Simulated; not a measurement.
Consider the ligand exchange at a Ge–N bond: `CO[SiH2][NH][GeH3]` + `[GeH3][SeH]` → `[GeH3][Se][GeH3]` + `CO[SiH2]N`.

Gas-phase electronic energies from the program, PBE0-D4/def2-TZVP geometries. CCSD(T)/CBS is the MP2 limit (def2-TZVPP, def2-QZVPP) plus CCSD(T) − MP2 in def2-TZVPP, frozen cores. This one scheme is used for every species. DFT in def2-TZVPP. B3LYP here is the variant with VWN-RPA as its local correlation; programs differ in this. For Ge, Se outer-core shells are correlated without core-valence functions, which leaves a few kJ/mol of doubt a bond. Scalar relativity is left out up to krypton. One conformer a species, not always the lowest.

Task: Is it downhill or uphill in electronic energy at CCSD(T)/CBS, and by how much? (Estimate.)

Result: Computed: Downhill: ΔE = -13.5 kcal/mol.

Task: What do these levels give: PBE-D4, PBE0-D4, B2PLYP, PBE, PBE0, B3LYP, HF/def2-TZVPP, MP2/def2-TZVPP, CCSD/def2-TZVPP, HF/def2-QZVPP, SCS-MP2/def2-QZVPP, HF/CBS(def2)? (An estimate is asked.)

Result: the program gave: PBE-D4 -14.8, PBE0-D4 -14.7, B2PLYP -13.1, PBE -14.8, PBE0 -14.7, B3LYP -13.4, HF/def2-TZVPP -12.0, MP2/def2-TZVPP -13.3, CCSD/def2-TZVPP -12.0, HF/def2-QZVPP -11.8, SCS-MP2/def2-QZVPP -12.8, HF/CBS(def2) -11.8 kcal/mol.

Largest T1 diagnostic among the species: 0.011.

Wall times of runs on species here (6 to 14 atoms): PBE-D4/def2-TZVPP single point (4 runs), 1.6 to 9 s each on 2 to 4 threads, plus one NVIDIA H100 GPU for one of the runs; PBE0-D4/def2-TZVP vibrational analysis (2 runs), 59 s to 2.4 min each on 4 threads. They ran on various AMD EPYC and Arm Neoverse processors. The hosts and some GPUs were shared with other jobs. The program was a development build.
